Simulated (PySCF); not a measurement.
Compound: C3H3BN2.
InChI=1S/C3H3BN2/c1-4(2-5)3-6/h1H3

The calculation used PySCF 2.14.0, PBE0-D3(BJ)/def2-SVP geometry optimisation, gas phase.

Take the most abundant isotopes and a rigid rotor. 

**Question.** What are A, B and C (cm⁻¹)?

**Answer.** Ia = 96.80, Ib = 195.00, Ic = 288.72 u·Å²; 505379 MHz·u·Å²/I gives 5221, 2592 and 1750 MHz, that is A = 0.17414, B = 0.08645, C = 0.05839 cm⁻¹.

**Question.** Classify the top.

**Answer.** An asymmetric top: κ = (2 × 2592 − 5221 − 1750)/(5221 − 1750) ≈ -0.52.

**Question.** Is it planar, by Δ = Ic − Ia − Ib?

**Answer.** Not planar: Δ = Ic − Ia − Ib = -3.09 u·Å². For a rigid frame Δ = −2 Σ m c², so Σ m c² = 1.54 u·Å² lies off the ab plane, practically all of it from hydrogen. The atom farthest from that plane is 0.93 Å away.

**Question.** Give the other two planar moments, Paa and Pbb, and the rms extents of the mass along the axes.

**Answer.** Paa = Σ m a² = (Ib + Ic − Ia)/2 = 193.46 and Pbb = Σ m b² = (Ia + Ic − Ib)/2 = 95.26 u·Å². With the mass M = 78.04 u, the rms extents √(P/M) along a, b and c are 1.57, 1.10, 0.14 Å.

**Question.** Where do the levels up to J = 2 lie, in K?

**Answer.** Above 0(0,0), as E/k:
J = 1: 1(0,1) 0.208, 1(1,1) 0.335, 1(1,0) 0.375
J = 2: 2(0,2) 0.617, 2(1,2) 0.711, 2(1,1) 0.832, 2(2,1) 1.211, 2(2,0) 1.219

**Question.** Which types of transition are allowed, and where do some lines up to J = 4 fall?

**Answer.** The dipole components are |μa| = 0.15 D, |μb| = 3.58 D, |μc| = 0.03 D. Intensities carry the squares of the components, which stand as 0.00 : 1.00 : 0.00 (a : b : c). Some lines, for components of 0.1 D or more:

| type | branch | J(Ka,Kc) | MHz | lower level (cm⁻¹) |
| --- | --- | --- | --- | --- |
| a | Q | 3(2,1) ← 3(2,2) | 816 | 1.276 |
| a | Q | 4(2,2) ← 4(2,3) | 2221 | 1.851 |
| a | Q | 2(1,1) ← 2(1,2) | 2524 | 0.494 |
| b | Q | 2(1,1) ← 2(0,2) | 4483 | 0.429 |
| b | Q | 3(1,2) ← 3(0,3) | 6268 | 0.842 |
| b | R | 3(1,2) ← 2(2,1) | 6280 | 0.841 |
| b | R | 1(1,1) ← 0(0,0) | 6971 | 0.000 |
| b | Q | 4(2,2) ← 4(1,3) | 7566 | 1.672 |
| b | Q | 4(1,3) ← 4(0,4) | 8941 | 1.374 |
| a | R | 2(1,1) ← 1(1,0) | 9525 | 0.261 |
| b | R | 2(1,2) ← 1(0,1) | 10472 | 0.145 |
| a | R | 3(1,3) ← 2(1,2) | 11666 | 0.494 |
| b | Q | 3(2,2) ← 3(1,3) | 11771 | 0.883 |
| a | R | 3(2,1) ← 2(2,0) | 13670 | 0.847 |
| a | R | 3(1,2) ← 2(1,1) | 14167 | 0.578 |
| b | R | 4(1,4) ← 3(0,3) | 16643 | 0.842 |
| b | Q | 4(4,0) ← 4(3,1) | 20948 | 2.382 |
| b | R | 4(2,3) ← 3(1,2) | 23979 | 1.051 |
| b | R | 3(2,1) ← 2(1,2) | 24253 | 0.494 |
| b | R | 3(3,0) ← 2(2,1) | 28395 | 0.841 |
| b | R | 4(4,0) ← 3(3,1) | 38755 | 1.788 |

No PBE0-D3(BJ)/def2-SVP frequencies stand behind this structure, so it isn't proved a minimum. Zero-point vibration and centrifugal distortion are left out. A rigid rotor knows nothing of internal rotation, which can split or shift real lines. Quadrupole hyperfine structure (11B, 14N) is left out.

Time and hardware: the PBE0-D3(BJ)/def2-SVP geometry optimisation behind this (9 atoms in its input) needed 25 s of wall time on one thread of AMD EPYC 7R43, with a peak memory of 0.4 GiB. The host was shared with other jobs.
